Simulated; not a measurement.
All-electron atom: O III in [He] 2p2 3d2 (not the ground configuration).

Method: scalar-relativistic Kohn-Sham, r2SCAN, spin-polarised, spherical densities, finite nucleus; open shells are filled with parallel spins first; meta-GGA in the generalised Kohn-Sham scheme; Fermi nuclear charge, rms radius 2.6991 fm; computed with a radial shooting solver on a logarithmic mesh with Libxc functionals.

Energy parts (eV):
total: -1879.838
kinetic: 1879.603
electron-nucleus: -4166.842
Hartree: 585.806
exchange-correlation: -178.405

Orbitals (lengths in bohr, moments of r in powers of bohr; <r^-3> diverges for s and p1/2):
orbital  occ.  eigenvalue (eV)  <r^-3>
1s up       1        -598.9229       -
1s down     1        -596.0899       -
2s up       0         -81.8472       -
2p up       2         -67.2421   9.286
3p up       0         -17.7843   1.504
3d up       2         -13.7553  0.1859

The highest occupied level is 3d up at -13.755 eV. The configuration is held as typed, so some empty levels lie below it. The density falls to 0.001 e/bohr^3 at r = 4.23 bohr. The electron density at the nucleus is 306.4 e/bohr^3 (large components only).

Timing: the run behind this needed 0.12 s of wall time on one thread (processor not recorded).
